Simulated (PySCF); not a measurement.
## Telling isomers of C$_{4}$H$_{9}$NO$_{2}$Si$_{2}$ apart by NMR

Method: σ from GIAO-PBE0/pcSseg-1, coordinates at the GFN2-xTB level, in PySCF (gas phase, non-relativistic, rapidly exchanging positions averaged, single conformer).

δ = σ(ref) − σ, references computed at the same level: TMS for 1H (σ = 31.72 ppm) and 13C (σ = 186.93 ppm). Where no couplings were computed, multiplicities follow the n + 1 count of equivalent neighbours, and m marks all less simple cases (inequivalent or close neighbours, rings, F or P nearby). Acid and N–H amide carbonyl carbons lie up to 10 ppm further downfield in solution (hydrogen bonding). Shifts are as computed. Against solution values, carbons near 30 ppm lie about +3 ppm off and those near 130 ppm about +5 ppm. Of 1309 compounds with measured shifts, 239 miss one by over three times the rms of a fit or turn the order of signals round; such compounds aren't used in these exercises. OH and NH positions are gas-phase values without hydrogen bonding to other molecules.

(1) Tabulate the signals of `O=C(O)C#CCN([SiH3])[SiH3]`, `[SiH3]Cc1nocc1O[SiH3]`, `[SiH3]OCc1cnoc1[SiH3]`, `C[SiH2]c1nocc1O[SiH3]`, `C=C[Si@@](O)(C=O)[SiH2]N=C` and their relative energies.

(2) What is the quickest way to tell [SiH3]Cc1nocc1O[SiH3] from [SiH3]OCc1cnoc1[SiH3]?

(3) What is the quickest way to tell O=C(O)C#CCN([SiH3])[SiH3] from [SiH3]Cc1nocc1O[SiH3]?

(4) What is the quickest way to tell [SiH3]OCc1cnoc1[SiH3] from C=C[Si@@](O)(C=O)[SiH2]N=C?

## Answers

(1) 
| SMILES | carbon types | δC | δH | E rel. (kcal/mol) |
| --- | --- | --- | --- | --- |
| O=C(O)C#CCN([SiH3])[SiH3] | 3×C 1×CH2 | 158.5, 94.4, 82.0, 42.4 | 6.33 (br s, 1H), 4.77 (s, 6H), 3.92 (s, 2H) | 14.0 |
| [SiH3]Cc1nocc1O[SiH3] | 2×C 1×CH 1×CH2 | 159.1, 147.1, 146.3, 7.5 | 8.18 (s, 1H), 5.13 (s, 3H), 4.02 (t, 3H), 2.46 (q, 2H) | 17.0 |
| [SiH3]OCc1cnoc1[SiH3] | 2×C 1×CH 1×CH2 | 171.1, 148.8, 136.5, 64.3 | 8.11 (s, 1H), 5.14 (s, 2H), 5.04 (s, 3H), 4.61 (s, 3H) | 17.5 |
| C[SiH2]c1nocc1O[SiH3] | 2×C 1×CH 1×CH3 | 155.5, 153.9, 145.2, -9.6 | 8.33 (s, 1H), 5.12 (s, 3H), 4.84 (q, 2H), 0.59 (t, 3H) | 9.4 |
| C=C[Si@@](O)(C=O)[SiH2]N=C | 2×CH 2×CH2 | 254.9, 173.5, 143.0, 142.2 | 12.52 (s, 1H), 8.60 (m, 1H), 8.59 (m, 1H), 6.48 (m, 1H), 6.12 (m, 1H), 5.93 (m, 1H), 5.35 (d, 1H), 4.96 (d, 1H), 2.24 (br s, 1H) | 0.0 |

Energies are electronic energies at PBE0/pcSseg-1 on these geometries, without zero-point or thermal terms, each for the one conformer computed, which needn't be the lowest.

(2) Both give the same number of carbon signals, with the same numbers of each carbon type, so the positions decide. The first has an sp3 CH2 bonded to Si, on an aromatic ring at 7.5 ppm, the second an sp3 CH2 bonded to O, on an aromatic ring at 64.3 ppm. Their most deshielded carbons lie at 159.1 and 171.1 ppm.

(3) Both give the same number of carbon signals, but DEPT or the intensities differ. The first has an alkyne carbon (C) at 82.0 ppm, the second an aromatic CH next to the ring oxygen at 146.3 ppm. Their most deshielded carbons lie at 158.5 and 159.1 ppm. In the proton spectra the most deshielded non-exchanging signals are 4.77 (s, 6H) and 8.18 (s, 1H).

(4) Both give the same number of carbon signals, but DEPT or the intensities differ. The first has a substituted aromatic carbon next to the ring oxygen (C) at 171.1 ppm, the second a carbonyl carbon (CH) at 254.9 ppm. In the proton spectra the most deshielded non-exchanging signals are 8.11 (s, 1H) and 12.52 (s, 1H).

Run times: 5 timed runs behind this (PBE0/pcSseg-1 NMR shielding; inputs of 18 atoms) needed 65 to 79 s of wall time each (median 77 s), on one thread of Arm Neoverse N1 or Arm Neoverse V1. The hosts were shared, so the times are rough.
